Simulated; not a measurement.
A geometry optimisation was started from the structure below. [SiHCl]+ (intended: bonds Si1–H2, Si1–Cl3), every atom displaced at random, sigma 0.30 A.

```xyz
3

Si     0.2192     0.0164     0.6581
H      1.2450    -0.1161    -0.5187
Cl    -1.4642     0.0996    -0.1394
```
Charge +1, spin multiplicity 2.

Level of theory: frozen-core CCSD(T)/def2-TZVP, unrestricted as run.

After 5 energy evaluations the energy has fallen by 5.66 kcal/mol and the intended bonds are there. The end point (Cs): minimum.

Final geometry:
Bond lengths (Å): Si1–H2 1.500, Si1–Cl3 1.960; angles (°): H2–Si1–Cl3 117.1.

At the end point <S²> of the reference = 0.76. Bonds are judged by distance (1.2 times the sum of covalent radii, 1.32 for bridging hydrogen, 1.5 where pieces are held stiffly; atoms across a flat four-ring of two O, N, S or halogen bridges, and doubly bridged s-block atoms, are not joined).
